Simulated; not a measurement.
Neutral silicon, 14 electrons, occupied as [Ne] 3s2 3p2 (the NIST ground configuration). Method: non-relativistic Kohn-Sham, SCAN, spin-polarised, spherical densities, point nucleus; open shells are filled with parallel spins first; meta-GGA in the generalised Kohn-Sham scheme; computed with a radial shooting solver on a logarithmic mesh with Libxc functionals.

X-ray form factor f0, the Fourier transform of the density (f0(0) = 14):

sin(theta)/lambda (1/angstrom),f0 (electrons)
0.05,13.454
0.1,12.176
0.15,10.804
0.2,9.684
0.25,8.852
0.3,8.215
0.4,7.186
0.5,6.226
0.6,5.302
0.8,3.744
1,2.700
1.25,1.967
1.5,1.597
2,1.261

The calculation behind this took 0.38 s of wall time on one thread (processor not recorded).
